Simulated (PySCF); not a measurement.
C3H6FNSi, SMILES C(/F)=C1\CN[SiH2]1.

Geometry: r2SCAN-D4/def2-SVP. The structure was generated by enumeration; whether it is a known compound was not checked.

Vertical ionisation energy (IE) and electron affinity (EA) in eV. Rows of orbital energies are one-electron estimates. Where ΔSCF, EOM or ADC give a negative EA the extra electron is unbound and the value depends on the basis.

```csv
level,IE,EA
"−ε(HOMO), −ε(LUMO), B3LYP/def2-TZVP (PySCF)",6.54,0.45
"−ε(HOMO), −ε(LUMO), PBE/def2-TZVP (PySCF)",[?],[?]
```

What belongs in the gaps? (An estimate is asked for; the answer gives what the named calculation found.)


- −ε(HOMO), −ε(LUMO), PBE/def2-TZVP (PySCF), IE: 5.42
- −ε(HOMO), −ε(LUMO), PBE/def2-TZVP (PySCF), EA: 1.19
